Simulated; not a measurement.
The numbers below are computed, except where a source is named.
Bh V, 103 electrons, occupied as [Rn] 5f14 6d3 (the NIST ground configuration). Level of theory: non-relativistic Kohn-Sham, LB94 model potential, spin-polarised, spherical densities, point nucleus; open shells are filled with parallel spins first (spin-orbit coupling, left out, can overturn this in heavy ions); relativity is left out, which matters for an element this heavy (a radial shooting solver on a logarithmic mesh with Libxc functionals).

Normalised radial functions P(r) = r R(r), r in bohr:

r	5f down	5f up	6p down
0.0006333	0.0000	0.0000	0.0005
0.0007372	0.0000	0.0000	0.0007
0.0008582	0.0000	0.0000	0.0010
0.0009912	0.0000	0.0000	0.0013
0.001154	0.0000	0.0000	0.0017
0.001343	0.0000	0.0000	0.0023
0.001551	0.0000	0.0000	0.0031
0.001806	0.0000	0.0000	0.0041
0.002103	0.0000	0.0000	0.0055
0.002428	0.0000	0.0000	0.0072
0.002827	0.0000	0.0000	0.0096
0.003265	0.0000	0.0000	0.0125
0.0038	0.0000	0.0000	0.0164
0.004424	0.0000	0.0000	0.0215
0.00511	0.0000	0.0000	0.0276
0.005948	0.0000	0.0000	0.0357
0.006925	0.0001	0.0001	0.0458
0.007997	0.0001	0.0001	0.0576
0.00931	0.0003	0.0003	0.0725
0.01084	0.0005	0.0005	0.0900
0.01252	0.0008	0.0008	0.1089
0.01457	0.0014	0.0014	0.1308
0.01696	0.0023	0.0023	0.1534
0.01959	0.0039	0.0039	0.1740
0.02281	0.0066	0.0066	0.1918
0.02655	0.0110	0.0110	0.2020
0.03067	0.0177	0.0177	0.2002
0.0357	0.0287	0.0288	0.1815
0.04156	0.0457	0.0458	0.1411
0.048	0.0697	0.0698	0.0810
0.05588	0.1062	0.1064	-0.0035
0.06453	0.1542	0.1545	-0.0956
0.07512	0.2216	0.2221	-0.1902
0.08746	0.3073	0.3079	-0.2595
0.101	0.4030	0.4038	-0.2788
0.1176	0.5119	0.5129	-0.2308
0.1369	0.6140	0.6152	-0.1082
0.1581	0.6841	0.6854	0.0581
0.184	0.7037	0.7051	0.2407
0.2142	0.6414	0.6426	0.3655
0.2474	0.4899	0.4908	0.3744
0.288	0.2305	0.2308	0.2406
0.3353	-0.1105	-0.1109	-0.0138
0.3873	-0.4673	-0.4684	-0.2896
0.4508	-0.8199	-0.8217	-0.5055
0.5249	-1.0895	-1.0918	-0.5464
0.6061	-1.2310	-1.2332	-0.3884
0.7057	-1.2476	-1.2491	-0.0516
0.8215	-1.1435	-1.1435	0.3609
0.9487	-0.9675	-0.9659	0.7123
1.104	-0.7449	-0.7423	0.9519
1.276	-0.5376	-0.5352	1.0198
1.485	-0.3505	-0.3490	0.9396
1.729	-0.2086	-0.2080	0.7557
1.996	-0.1162	-0.1161	0.5450
2.324	-0.0559	-0.0560	0.3382
2.706	-0.0235	-0.0236	0.1811
3.125	-0.0089	-0.0090	0.0860
3.638	-0.0027	-0.0027	0.0326
4.235	-0.0006	-0.0006	0.0099
4.891	-0.0001	-0.0001	0.0026
5.694	0.0000	0.0000	0.0005

5f down: eigenvalue -102.48 eV, 1 radial node at r = 0.320 bohr, <r> = 0.783 bohr, 90 % of the charge inside 1.19 bohr. 5f up: eigenvalue -102.39 eV, 1 radial node at r = 0.320 bohr, <r> = 0.782 bohr, 90 % of the charge inside 1.19 bohr. 6p down: eigenvalue -86.143 eV, 4 radial nodes at r = 0.0556, 0.151, 0.333, 0.720 bohr, <r> = 1.39 bohr, 90 % of the charge inside 1.99 bohr.

Timing: the run behind this took 0.21 s on one thread (processor not recorded).
